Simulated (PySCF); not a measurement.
## ²⁹Si chemical shifts

All values are calculated (PySCF 2.14): σ from GIAO-PBE0/pcSseg-1, coordinates at the GFN2-xTB level. In vacuum, no relativistic terms, one averaged value for each set of equivalent atoms, single conformer.

Shieldings were converted by a linear fit to measured shifts: ²⁹Si: δ = 279.94 − 0.822σ (rms 8.9 ppm, 72 shifts, 25.8 ppm with the 6 outliers that the fit left out vs TMS, solution or neat liquid). Occasional misses reach two or three times the rms, and more in compound classes unlike the fitted ones.

Q: Give the ²⁹Si shifts of `C#[SiH]`, `FCC[C@H](F)[SiH2][SiH3]`, `C[SiH2]O[SiH2][SiH3]`, `F[C@@H]1[C@H]([SiH3])CS[Si@H]1F`.

A: 
```json
{"compound": "C#[SiH]", "environment": "silicon bonded to C, H", "δ (ppm)": "75.8"}
{"compound": "[F:1][CH2:2][CH2:3][C@H:4]([F:5])[SiH2:6][SiH3:7]", "environment": "Si6: silicon bonded to C, Si, 2 H", "δ (ppm)": "-62.7"}
{"compound": "[F:1][CH2:2][CH2:3][C@H:4]([F:5])[SiH2:6][SiH3:7]", "environment": "Si7: silicon bonded to Si, 3 H", "δ (ppm)": "-105.5"}
{"compound": "[CH3:1][SiH2:2][O:3][SiH2:4][SiH3:5]", "environment": "Si2: silicon bonded to C, O, 2 H", "δ (ppm)": "-25.8"}
{"compound": "[CH3:1][SiH2:2][O:3][SiH2:4][SiH3:5]", "environment": "Si4: silicon bonded to O, Si, 2 H", "δ (ppm)": "-32.2"}
{"compound": "[CH3:1][SiH2:2][O:3][SiH2:4][SiH3:5]", "environment": "Si5: silicon bonded to Si, 3 H", "δ (ppm)": "-107.1"}
{"compound": "[F:1][C@@H:2]1[C@H:3]([SiH3:4])[CH2:5][S:6][Si@H:7]1[F:8]", "environment": "Si7: silicon bonded to C, F, S, H, in a 5-membered ring", "δ (ppm)": "22.0"}
{"compound": "[F:1][C@@H:2]1[C@H:3]([SiH3:4])[CH2:5][S:6][Si@H:7]1[F:8]", "environment": "Si4: silicon bonded to C, 3 H", "δ (ppm)": "-66.7"}
```

Time and hardware: 4 timed runs behind this (PBE0/pcSseg-1 NMR shielding; inputs of 4 to 17 atoms) took 2.3 to 71 s of wall time each, on one thread of AMD EPYC 7R43 or Arm Neoverse N1 (where recorded). Some hosts were shared, so the times are rough.
